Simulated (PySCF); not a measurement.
**$^{15}$N chemical shifts**

In vacuum, non-relativistic Hamiltonian, equivalent nuclei averaged, a single conformation. GFN2-xTB geometry; NMR shieldings at PBE0/pcSseg-1/GIAO; PySCF 2.14.0 with density-fitted response routines.

Shieldings were converted by a linear fit to measured shifts: $^{15}$N: δ = -148.07 − 0.921σ (rms 6.3 ppm, 71 shifts vs CH3NO2, solution or neat liquid). A few per cent of atoms miss by over 2 rms, more outside the fitted compound classes.

Give the $^{15}$N shifts of `S[SiH2][SiH2]c1cccnc1`, `N[SiH](N)CCCC(F)(F)F`, `Cc1nncn1C(C)(C)C`, `S[SiH2][SiH2]c1ccncc1`, `CO[C@H]1CN([SiH3])N=C1C`, `CC(C)(C)Cn1nccn1`, `Cc1cnnn1C(C)(C)C`.

Answers


```tsv
compound	environment	δ (ppm)
S[SiH2][SiH2]c1cccnc1	pyridine-type ring nitrogen	-62.0
N[SiH](N)CCCC(F)(F)F	nitrogen bonded to Si, 2 H (×2)	-368.7
[CH3:1][c:2]1[n:3][n:4][cH:5][n:6]1[C:7]([CH3:8])([CH3:9])[CH3:10]	N3: pyridine-type nitrogen of an azole	-55.1
[CH3:1][c:2]1[n:3][n:4][cH:5][n:6]1[C:7]([CH3:8])([CH3:9])[CH3:10]	N4: pyridine-type nitrogen of an azole	-61.3
[CH3:1][c:2]1[n:3][n:4][cH:5][n:6]1[C:7]([CH3:8])([CH3:9])[CH3:10]	N6: pyrrole-type ring nitrogen	-193.9
S[SiH2][SiH2]c1ccncc1	pyridine-type ring nitrogen	-59.4
[CH3:1][O:2][C@H:3]1[CH2:4][N:5]([SiH3:6])[N:7]=[C:8]1[CH3:9]	N7: imine nitrogen	-45.7
[CH3:1][O:2][C@H:3]1[CH2:4][N:5]([SiH3:6])[N:7]=[C:8]1[CH3:9]	N5: nitrogen bonded to O or N	-280.0
[CH3:1][C:2]([CH3:3])([CH3:4])[CH2:5][n:6]1[n:7][cH:8][cH:9][n:10]1	N7/10: pyridine-type nitrogen of an azole (×2)	-58.0
[CH3:1][C:2]([CH3:3])([CH3:4])[CH2:5][n:6]1[n:7][cH:8][cH:9][n:10]1	N6: pyrrole-type ring nitrogen	-136.7
[CH3:1][c:2]1[cH:3][n:4][n:5][n:6]1[C:7]([CH3:8])([CH3:9])[CH3:10]	N5: pyridine-type nitrogen of an azole	-25.4
[CH3:1][c:2]1[cH:3][n:4][n:5][n:6]1[C:7]([CH3:8])([CH3:9])[CH3:10]	N4: pyridine-type nitrogen of an azole	-41.6
[CH3:1][c:2]1[cH:3][n:4][n:5][n:6]1[C:7]([CH3:8])([CH3:9])[CH3:10]	N6: pyrrole-type ring nitrogen	-133.0
```

Time and hardware: 7 timed runs behind this (PBE0/pcSseg-1 NMR shielding; inputs of 18 to 23 atoms) needed 43 to 98 s of wall time each (median 61 s), on one thread of various Arm Neoverse and Intel Xeon processors (where recorded). Some hosts were shared, so the times are rough.
